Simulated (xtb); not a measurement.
Someone meant to run GFN2-xTB (xtb 6.7.1) on C$_{2}$H$_{7}$S, charge +1, singlet, at a GFN2-xTB geometry.

xtb was given this input:
```
$ xtb mol.xyz --gfn 2 --chrg 1 --uhf 0 --json

# file mol.xyz
10

C    -1.39687184    0.83554816   -0.41512115
C    -0.64617244   -0.47232902   -0.36364883
S     1.03921045   -0.29895051    0.37330792
H    -1.56034075    1.25061175    0.57694656
H    -0.88922469    1.57243792   -1.03357573
H    -2.37373727    0.65209273   -0.85884729
H    -1.15365990   -1.21533529    0.25229539
Hh    -0.48347414   -0.89395523   -1.35599440
H     1.41579051    0.79650901   -0.32877442
H     0.67554476    0.44153247    1.44764304
```

It wrote (shortened):

```
########################################################################
[ERROR] Program stopped due to fatal error
-2- reading geometry input 'mol.xyz' failed
-1- Error: Cannot map symbol to atomic number
  --> mol.xyz:10:1-2
   |
10 | Hh    -0.48347414   -0.89395523   -1.35599440
   | ^^ unknown element
   |
########################################################################
```

Why isn't this the intended calculation, and what should change?

The element symbol of atom 8 was typed as Hh. The program stops before any SCF cycle: `-1- Error: Cannot map symbol to atomic number`. Mend: type H.
```diff
-Hh    -0.48347414   -0.89395523   -1.35599440
+H     -0.48347414    -0.89395523    -1.35599440
```
The mended run converges to -10.62407 Eh.
